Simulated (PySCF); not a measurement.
Lowest empty level (eV) of eight silicon and germanium compounds: PBE beside B3LYP, computed with PySCF for isolated molecules in the bases named; differences from unrounded values. The eight are the first of their class met in an unordered collection, after screening for sound electronic states; none was chosen by its value. Each molecule has one DFT geometry for both levels.

```tsv
molecule	basis	B3LYP
C₂H₄FNOSi, SMILES O=C=N[SiH2]CF	def2-TZVP	-0.09
BClH5NO2Si, SMILES OB(O)N[SiH2]Cl	def2-TZVP	-0.38
C₃H₅ClOSi, SMILES Cl[Si@@H]1C=COC1	def2-TZVP	-0.63
CH₇FOSi₃, SMILES [C@H]1([SiH2][SiH2]O1)[SiH2]F	def2-TZVP	-1.07
C₃H₅NOSi, SMILES C(#N)O[SiH2]C=C	def2-TZVP	-1.52
C2H9NSi, SMILES CN(C)[SiH3]	def2-TZVP	0.30
C₄H₅FSi, SMILES C(/[SiH2]F)=C/C#C	def2-TZVP	-1.82
C2H9ClSi3, SMILES Cl[SiH2][Si@H]1CC[SiH2]1	def2-TZVP	-1.00
```

Question: Estimate the PBE values and say how PBE differs from B3LYP over the set. (The exact figures need the calculation; the answer reports its results.)

Answer: 
```csv
molecule,PBE,difference
"C₂H₄FNOSi, SMILES O=C=N[SiH2]CF",-0.72,-0.63
"BClH5NO2Si, SMILES OB(O)N[SiH2]Cl",-0.87,-0.48
"C₃H₅ClOSi, SMILES Cl[Si@@H]1C=COC1",-1.38,-0.74
"CH₇FOSi₃, SMILES [C@H]1([SiH2][SiH2]O1)[SiH2]F",-1.78,-0.71
"C₃H₅NOSi, SMILES C(#N)O[SiH2]C=C",-2.32,-0.80
"C2H9NSi, SMILES CN(C)[SiH3]",-0.31,-0.61
"C₄H₅FSi, SMILES C(/[SiH2]F)=C/C#C",-2.54,-0.71
"C2H9ClSi3, SMILES Cl[SiH2][Si@H]1CC[SiH2]1",-1.66,-0.66
```
PBE lies below B3LYP in 8 and above it in 0 of the eight; the mean signed difference is -0.67 and the largest -0.80 eV.
